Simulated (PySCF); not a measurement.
**Rn⁺: ionisation energy**

Rn⁺ [Xe] 4f14 5d10 6s2 6p5 (2P) → Rn²⁺ [Xe] 4f14 5d10 6s2 6p4 (3P), as a difference of total energies. Calculation: PySCF 2.14, in x2c-TZVPPall (11s7p6d3f, 83 functions); the spin-free X2C one-electron Hamiltonian (Gaussian nucleus). Correlated levels: valence: [Xe] 4f14 5d10 frozen; valence and next inner shell: [Kr] 4d10 4f14 frozen. The calculations carry no spin-orbit coupling.

| method | ionisation energy (eV) |
| --- | --- |
| UHF | 18.863 |
| LDA | 20.189 |
| PBE | 19.840 |
| PBE0 | 19.884 |
| r2SCAN | 19.829 |
| TPSSh | 19.868 |
| revPBE | 19.746 |
| HSE06 | 19.900 |
| ROHF | 18.894 |
| MP2 (valence) | 19.528 |
| SCS-MP2 (valence) | 19.532 |
| MP2 (valence and next inner shell) | 19.706 |
| SCS-MP2 (valence and next inner shell) | 19.644 |

Task: How much does correlation contribute at MP2 (valence and next inner shell)?

Result: 19.706 − (18.863) = 0.843 eV, measured against UHF.

Spin-orbit coupling is strong in these open shells (close to jj coupling). The scalar numbers leave it out and a first-order estimate fails, so it can dominate the gap to the real levels.

Errors of the correlated levels include the incompleteness of this basis and the frozen core.

For comparison: 18.99 ± 0.06 eV (theoretical estimate listed by NIST; NIST Atomic Spectra Database, ionization energies).
